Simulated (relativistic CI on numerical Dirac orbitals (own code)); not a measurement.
**Rf50+: q coefficients and field-shift factors**

These numbers are calculated, not measured: Dirac-Coulomb-Breit CI, KLI orbitals optimised for each configuration, derivatives by finite differences, unscaled Slater integrals, QED left out (own radial code, finite nucleus).

Configurations in the expansion (outside the closed core [Ar] 3d10 4p6 4d10): 4s²4f⁸, 4s4f⁹, 4f¹⁰. Levels of other configurations are missing.

With x = (α/α₀)² − 1 an excitation energy changes as ω = ω₀ + qx; K = 2q/ω₀ is the relative enhancement. Terms are leading LS components, so labels can repeat. The field-shift factor is F = δν/δ⟨r²⟩ for the transition from the lowest level.

Lowest level 4s²4f⁸ ⁵G6.

| Level | ω₀ (cm⁻¹) | q (cm⁻¹) | K | F (GHz/fm²) |
| --- | --- | --- | --- | --- |
| 4s²4f⁸ ³F4 | 15483 | -2639 | -0.341 | 0.0357 |
| 4s²4f⁸ ³P2 | 66634 | 10480 | 0.314 | 4.54 |
| 4s²4f⁸ ³P0 | 136138 | 54120 | 0.795 | 15.2 |
| 4s²4f⁸ ⁷F5 | 168741 | 205300 | 2.43 | 44.3 |
| 4s²4f⁸ ⁷F6 | 175261 | 187100 | 2.14 | 41.4 |
| 4s²4f⁸ ⁷F3 | 185567 | 205500 | 2.21 | 44.9 |
| 4s²4f⁸ ⁵D4 | 209980 | 187900 | 1.79 | 42.9 |
| 4s²4f⁸ ³M10 | 213660 | 176800 | 1.65 | 42.2 |
| 4s²4f⁸ ⁵D1 | 216190 | 217300 | 2.01 | 48.2 |
| 4s²4f⁸ ³I7 | 221657 | 183000 | 1.65 | 43 |
| 4s²4f⁸ ³K8 | 239431 | 183800 | 1.53 | 44.2 |
| 4s²4f⁸ ³G5 | 244483 | 190400 | 1.56 | 45.2 |
| 4s²4f⁸ ³L9 | 248219 | 182100 | 1.47 | 44.5 |
| 4s²4f⁸ ³H6 | 258596 | 185500 | 1.43 | 45.1 |
| 4s²4f⁸ ³F3 | 258913 | 197000 | 1.52 | 46.8 |
| 4s²4f⁸ ³H5 | 259888 | 186300 | 1.43 | 45.1 |
| 4s²4f⁸ ³I7 | 273142 | 183900 | 1.35 | 45.6 |
| 4s²4f⁸ ³F2 | 273539 | 198500 | 1.45 | 47.7 |
| 4s²4f⁸ ³P2 | 296163 | 200100 | 1.35 | 49 |
| 4s²4f⁸ ³F4 | 302675 | 212600 | 1.4 | 51.7 |
| 4s²4f⁸ ⁵D3 | 302816 | 201500 | 1.33 | 49.6 |
| 4s²4f⁸ ³H6 | 307023 | 196300 | 1.28 | 49.2 |
| 4s²4f⁸ ³H4 | 310576 | 197400 | 1.27 | 49.3 |

At this charge energies of transitions that change n are usually good to better than 1 %, and those within a shell (Δn = 0) to a few per cent.
